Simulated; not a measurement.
Program: an electronic-structure code.

Input:

```yaml
crystal:
  periodic: [false, false, false]
  atoms:
    - { symbol: C, position_ang: [-1.260181, -1.184831, -0.104497] }
    - { symbol: Si, position_ang: [0.000848, -0.068705, 0.706375] }
    - { symbol: Br, position_ang: [1.059147, -1.283438, 2.255596] }
    - { symbol: B, position_ang: [0.527566, 1.72655, 0.402137] }
    - { symbol: C, position_ang: [0.978648, 0.945215, -0.786293] }
    - { symbol: H, position_ang: [-1.988558, -1.501307, 0.65782] }
    - { symbol: H, position_ang: [-0.786469, -2.088039, -0.517182] }
    - { symbol: H, position_ang: [-1.800507, -0.652314, -0.901333] }
    - { symbol: H, position_ang: [1.061323, 2.611276, 1.012193] }
    - { symbol: H, position_ang: [0.31284, 0.36216, -1.442701] }
    - { symbol: H, position_ang: [1.960644, 1.076433, -1.261516] }
basis:
  gaussian: { orbitals: def2-SVP }
hamiltonian:
  xc: pbe0
  dispersion: d4
neb:
  order_check: false
  images: 7
  f_tol: 0.03
  max_iterations: 8
  initial_path: linear
  final_atoms:
    - { symbol: C, position_ang: [-1.42512988, -0.9980251, 0.13228178] }
    - { symbol: Si, position_ang: [0.31908075, -0.35685125, 0.24581753] }
    - { symbol: Br, position_ang: [1.22493418, -1.34128469, 2.04172961] }
    - { symbol: B, position_ang: [0.91180046, 1.56997441, -0.31411679] }
    - { symbol: C, position_ang: [1.29625754, 0.37311034, -1.01836323] }
    - { symbol: H, position_ang: [-1.95132851, -0.89272243, 1.09253634] }
    - { symbol: H, position_ang: [-1.39343753, -2.06999506, -0.12129494] }
    - { symbol: H, position_ang: [-1.97257305, -0.46209438, -0.65706325] }
    - { symbol: H, position_ang: [0.07209047, 1.23349145, 0.69673575] }
    - { symbol: H, position_ang: [1.94696605, 0.12539413, -1.85130418] }
    - { symbol: H, position_ang: [1.03664051, 2.76200257, -0.22635961] }
  optimiser: bfgs
```

Command:

```bash
$ dft run input.yaml --threads 2 --pin off --max-ram 3072MiB --backend cpu --events-out ev --progress --plain --runs-dir out
```

Problem. Does this input run?

Solution. The program refused the input.

```
Error: YAML parse error: error: line 38 column 14: unknown variant `bfgs`, expected one of quadratic_models, fire, lbfgs
  --> <input>:38:14
   |
36 |     - { symbol: H, position_ang: [1.94696605, 0.12539413, -1.85130418] }
37 |     - { symbol: H, position_ang: [1.03664051, 2.76200257, -0.22635961] }
38 |   optimiser: bfgs
   |              ^ unknown variant `bfgs`, expected one of quadratic_models, fire, lbfgs
```

The PBE0-D4/def2-SVP path search behind this (11 atoms in its input) lasted 0.03 s of wall time on 2 threads of Arm Neoverse N1. The host was shared, so the time is rough. The program was a development build.
